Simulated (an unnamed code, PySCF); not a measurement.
System: sum formula NH4Cl, charge 0, multiplicity 1. SMILES: Cl.N
Structure (B3LYP-D3(BJ)/def2-TZVP (unnamed code) minimum search):
```xyz
6

N     -0.0162    -0.0076    -1.8900
H      0.9291     0.0057    -2.2561
H     -0.5062     0.8049    -2.2471
H     -0.4807    -0.8378    -2.2407
Cl     0.0101     0.0048     1.1842
H     -0.0014    -0.0006    -0.1579
```
Charge 0, spin multiplicity 1.

Property: vertical ionisation energy (to the doublet state of charge +1; each state is the SCF solution reached for its spin; the molecule has degenerate orbitals, so one determinant may break the symmetry), in eV. Cores are frozen in the correlated levels unless marked. UHF or UKS for open shells. Spin-orbit coupling is left out. No relativistic terms. Basis-set limits of correlation are two-point, X^-3; Hartree-Fock from the larger set. [CCSD(T)-MP2]/basis is that difference in the basis named.

```tsv
level	program	vertical ionisation energy (eV)	minus last row
HF/def2-SVPD	unnamed code	10.12	-1.15
HF/aug-cc-pV(Q+d)Z	unnamed code	9.98	-1.29
HF/def2-QZVPPD	unnamed code	9.98	-1.29
MP2/aug-cc-pV(T+d)Z	unnamed code	11.21	-0.06
CCSD/def2-SVPD	unnamed code	10.94	-0.33
CCSD(T)/def2-TZVPPD	unnamed code	11.07	-0.20
RI-MP2/CBS(aug-cc-pV(T+d)Z,aug-cc-pV(Q+d)Z)+[CCSD(T)-MP2]/aug-cc-pV(T+d)Z	unnamed code	11.27	0.00
```

For comparison, minus the highest occupied orbital energy (PySCF): 9.63 eV at M06-2X/def2-TZVPD, 11.68 eV at HF/def2-TZVPD, 9.07 eV at MN15/def2-TZVPD.
